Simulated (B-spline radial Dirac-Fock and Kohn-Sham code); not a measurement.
System: the Hs atom in the configuration [Rn] 5f14 6d6 7s2 (predicted ground configuration). Level of theory: independent-particle photoionisation in a Dirac-Hartree-Slater potential with a Latter tail, all multipoles, thresholds from Dirac-Fock ΔSCF; a radial B-spline solver.

Task: Which of the sources Mg Kα (1253.6 eV), Al Kα (taken as 1486.9 eV), Ag Lα (2984.4 eV), Cr Kα (5414.7 eV), Cu Kα (8047.8 eV), Ga Kα (9251.7 eV), Mo Kα (17479.3 eV), Ag Kα (22162.9 eV) can ionise the 4p3/2 level, and how does the cross section change among them?

Result: The computed threshold is 1809.3 eV, above Mg Kα, Al Kα; the others can ionise it. Cross sections: Ag Lα 54.7 kb, Cr Kα 20.3 kb, Cu Kα 9.63 kb, Ga Kα 7.24 kb, Mo Kα 1.82 kb, Ag Kα 1.03 kb. From the first to the last it falls by a factor of 53.
